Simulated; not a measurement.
Computed with an electronic-structure code on PBE0-D4/def2-TZVP structures; ΔE is electronic, products minus reactants. CCSD(T)/CBS is the MP2 limit (def2-TZVPP, def2-QZVPP) plus CCSD(T) − MP2 in def2-TZVPP, frozen cores. This one scheme is used for every species. DFT in def2-TZVPP. B3LYP here is the variant with VWN-RPA as its local correlation; programs differ in this. One conformer a species, not always the lowest. Close contacts that the SMILES don't draw, and that count in the energies: Cl···Al 2.55 Å in `C[O][AlH][CH2]Cl`.

`C[O][AlH][BH]S` + `FCCl` → `C[O][AlH][CH2]Cl` + `FBS`  (formal exchange of groups at the Al–B bond)

```csv
level,ΔE (kJ/mol),difference from CCSD(T)/CBS
PBE-D4,-216.1,17.1
r2SCAN-D4,-233.3,-0.1
PBE0-D4,-222.3,10.9
B3LYP-D4,-228.4,4.8
B2PLYP,-234.0,-0.8
PBE,-215.6,17.6
PBE0,-222.1,11.1
B3LYP,-227.6,5.6
HF/def2-TZVPP,-235.2,-2.0
MP2/def2-TZVPP,-244.3,-11.1
SCS-MP2/def2-TZVPP,-238.1,-4.9
CCSD(T)/def2-TZVPP,-231.9,1.3
HF/def2-QZVPP,-235.9,-2.7
SCS-MP2/def2-QZVPP,-239.3,-6.1
MP2/CBS(def2),-245.5,-12.3
CCSD/CBS(def2),-233.8,-0.6
CCSD(T)/CBS,-233.2,0
```

Largest T1 diagnostic among the species: 0.015.

From PBE to PBE0 (25 % exact exchange), in def2-TZVPP and without D4, ΔE moves by −6.4 kJ/mol.

CCSD(T)/CBS has its own doubt, a few kJ/mol and more with outer-core shells, so smaller differences from it don't rank the levels.

Wall-clock times of runs on species here (5 to 11 atoms): PBE-D4/def2-TZVPP single point (4 runs), 0.7 to 2.7 s each; CCSD(T)/def2-QZVPP single point (2 runs), 20 s to 3.1 min each. They ran on 2 to 4 threads of Arm Neoverse V1 or Arm Neoverse V2 (where recorded). Some hosts were shared, and the program was a development build.
